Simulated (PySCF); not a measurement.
C2H7OSi, charge +1, singlet, geometry from GFN2-xTB (a state made from the parent by changing its charge); SVWN5/STO-3G in PySCF.

Input for PySCF:
```python
from pyscf import gto, scf, dft

mol = gto.Mole()
mol.atom = '''
    C     1.679491   -0.766761    0.183277
    Si   -0.013842    0.003422   -0.000573
    C    -1.718840   -0.713433    0.297205
    O     0.129601    1.497829   -0.489672
    H     1.861910   -1.101416    1.204342
    H     1.797713   -1.639542   -0.458690
    H     2.456393   -0.045361   -0.080145
    H    -2.325441   -0.689471   -0.610554
    H    -2.260992   -0.149238    1.058992
    H    -1.679054   -1.749449    0.630904
    H    -0.457451    2.225101   -0.702342
'''
mol.basis = 'sto-3g'
mol.charge = 1
mol.spin = 0
mol.verbose = 4
mol.build()

mf = dft.RKS(mol)
mf.xc = 'lda,vwn'
mf.conv_tol = 1e-7
mf.kernel()
```

What the program printed (banner, timings and long lists left out):

```
PySCF version 2.14.0

[INPUT] verbose = 4
[INPUT] num. atoms = 11
[INPUT] num. electrons = 40
[INPUT] charge = 1
[INPUT] spin (= nelec alpha-beta = 2S) = 0
[INPUT] symmetry False subgroup None
[INPUT] Mole.unit = angstrom
[INPUT] Symbol           X                Y                Z      unit          X                Y                Z       unit  Magmom
[INPUT]  1 C      1.679491000000  -0.766761000000   0.183277000000 AA    3.173778018672  -1.448968292998   0.346343334932 Bohr   0.0
[INPUT]  2 Si    -0.013842000000   0.003422000000  -0.000573000000 AA   -0.026157589016   0.006466642798  -0.001082813069 Bohr   0.0
[INPUT]  3 C     -1.718840000000  -0.713433000000   0.297205000000 AA   -3.248136851947  -1.348192978227   0.561636052851 Bohr   0.0
[INPUT]  4 O      0.129601000000   1.497829000000  -0.489672000000 AA    0.244910395470   2.830486591431  -0.925345970868 Bohr   0.0
[INPUT]  5 H      1.861910000000  -1.101416000000   1.204342000000 AA    3.518499968589  -2.081374589214   2.275876540311 Bohr   0.0
[INPUT]  6 H      1.797713000000  -1.639542000000  -0.458690000000 AA    3.397185220570  -3.098285349722  -0.866798476077 Bohr   0.0
[INPUT]  7 H      2.456393000000  -0.045361000000  -0.080145000000 AA    4.641910024299  -0.085719866736  -0.151452100253 Bohr   0.0
[INPUT]  8 H     -2.325441000000  -0.689471000000  -0.610554000000 AA   -4.394446608835  -1.302911360830  -1.153779844258 Bohr   0.0
[INPUT]  9 H     -2.260992000000  -0.149238000000   1.058992000000 AA   -4.272655649833  -0.282018947378   2.001204848105 Bohr   0.0
[INPUT] 10 H     -1.679054000000  -1.749449000000   0.630904000000 AA   -3.172952208355  -3.305979478894   1.192235770893 Bohr   0.0
[INPUT] 11 H     -0.457451000000   2.225101000000  -0.702342000000 AA   -0.864457105408   4.204831489496  -1.327234025779 Bohr   0.0

nuclear repulsion = 168.972594440851
number of shells = 21
number of NR pGTOs = 93
number of NR cGTOs = 31
basis = sto-3g
ecp = {}

******** <class 'pyscf.dft.rks.RKS'> ********
method = RKS
initial guess = minao
damping factor = 0
level_shift factor = 0
DIIS = <class 'pyscf.scf.diis.CDIIS'>
diis_start_cycle = 1
diis_space = 8
diis_damp = 0
SCF conv_tol = 1e-07
SCF conv_tol_grad = None
SCF max_cycles = 50
direct_scf = True
direct_scf_tol = 1e-13
XC library pyscf.dft.libxc version 7.1.2
    S. Lehtola, C. Steigemann, M. J. T. Oliveira, and M. A. L. Marques,  SoftwareX 7, 1–5 (2018)
XC functionals = lda,vwn
    P. A. M. Dirac,  Math. Proc. Cambridge Philos. Soc. 26, 376 (1930)
    F. Bloch,  Z. Phys. 57, 545 (1929)
    S. H. Vosko, L. Wilk, and M. Nusair,  Can. J. Phys. 58, 1200 (1980)
radial grids:
    Treutler-Ahlrichs [JCP 102, 346 (1995); DOI:10.1063/1.469408] (M4) radial grids

becke partition: Becke, JCP 88, 2547 (1988); DOI:10.1063/1.454033
pruning grids: <function nwchem_prune>
grids dens level: 3
symmetrized grids: False
atomic radii adjust function: <function treutler_atomic_radii_adjust>
small_rho_cutoff = 0
Set gradient conv threshold to 0.000316228
Initial guess from minao.
tot grids = 130160
init E= -437.325697717663
  HOMO = -0.348114647034735  LUMO = -0.048265942896966  gap/eV = 8.15930
cycle= 1 E= -436.93892547815  delta_E= 0.387  |g|= 0.689  |ddm|= 3.88
  HOMO = -0.209446195673112  LUMO = -0.114963297649122  gap/eV = 2.57101
cycle= 2 E= -435.587371962589  delta_E= 1.35  |g|= 2.11  |ddm|= 3.45
  HOMO = -0.410404475162077  LUMO = -0.227860064687169  gap/eV = 4.96729
cycle= 3 E= -437.08318665604  delta_E= -1.5  |g|= 0.308  |ddm|= 2.84
  HOMO = -0.398208623745431  LUMO = -0.214317522750772  gap/eV = 5.00393
cycle= 4 E= -437.115025677734  delta_E= -0.0318  |g|= 0.0561  |ddm|= 0.526
  HOMO = -0.397720000493948  LUMO = -0.218403312055031  gap/eV = 4.87946
cycle= 5 E= -437.115811804181  delta_E= -0.000786  |g|= 0.019  |ddm|= 0.0666
  HOMO = -0.399738351742916  LUMO = -0.218980757017393  gap/eV = 4.91866
cycle= 6 E= -437.115940940943  delta_E= -0.000129  |g|= 0.00555  |ddm|= 0.0241
  HOMO = -0.399972188950792  LUMO = -0.219015429362235  gap/eV = 4.92408
cycle= 7 E= -437.115949316791  delta_E= -8.38e-06  |g|= 0.00262  |ddm|= 0.00605
  HOMO = -0.400300250561915  LUMO = -0.219039461403295  gap/eV = 4.93236
cycle= 8 E= -437.115951699008  delta_E= -2.38e-06  |g|= 0.000113  |ddm|= 0.00353
  HOMO = -0.400321478047188  LUMO = -0.21905207058538  gap/eV = 4.93259
cycle= 9 E= -437.115951704499  delta_E= -5.49e-09  |g|= 1.68e-05  |ddm|= 0.000205
  HOMO = -0.40032328534581  LUMO = -0.219048076756122  gap/eV = 4.93275
Extra cycle  E= -437.115951704149  delta_E= 3.5e-10  |g|= 3.65e-05  |ddm|= 7.89e-05
converged SCF energy = -437.115951704149
```
